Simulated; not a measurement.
Calculated with an electronic-structure code (gas phase, PBE0-D4/def2-TZVP geometries, no zero-point term in ΔE). CCSD(T)/CBS adds triple-zeta CCSD(T) − MP2 to the extrapolated MP2 energy (def2 sets, frozen cores). This one scheme is used for every species. DFT in def2-TZVPP. B3LYP here is the variant with VWN-RPA as its local correlation; programs differ in this. Each species was taken in one conformer, which may not be the lowest.

`C[SiH](O)BO` + PH₃ → `C[SiH](O)P` + `BO`  (cleavage of the Si–B bond)

Is it downhill or uphill in electronic energy at CCSD(T)/CBS, and by how much? (An estimate is asked.)

The program gave: Downhill: ΔE = -13.1 kcal/mol.

What do these levels give: PBE0-D4, B3LYP-D4, ωB97X-V, ωB97M-V, r2SCAN, PBE0, B3LYP, SCS-MP2/def2-TZVPP, HF/def2-QZVPP, MP2/def2-QZVPP, HF/CBS(def2), CCSD/CBS(def2)? (Estimate.)

Computed: PBE0-D4 -13.0, B3LYP-D4 -12.6, ωB97X-V -12.3, ωB97M-V -13.0, r2SCAN -13.3, PBE0 -12.6, B3LYP -11.8, SCS-MP2/def2-TZVPP -13.1, HF/def2-QZVPP -12.2, MP2/def2-QZVPP -14.7, HF/CBS(def2) -12.2, CCSD/CBS(def2) -12.8 kcal/mol.

Largest T1 diagnostic among the species: 0.014.

The D4 term adds −0.8 kcal/mol with B3LYP and −0.4 kcal/mol with PBE0; it sums over pairs of atoms, weighted by their polarisabilities, and B3LYP, whose exchange is more repulsive, gets the larger term.

Wall-clock times of runs on species here (4 to 12 atoms): PBE0-D4/def2-TZVPP single point (4 runs), 0.65 to 3 s each; CCSD(T)/def2-TZVPP single point (4 runs), 1 s to 3.1 min each. They ran on 2 to 4 threads of Arm Neoverse V1 or Arm Neoverse V2 (where recorded). Some hosts were shared with other jobs. The program was a development build.
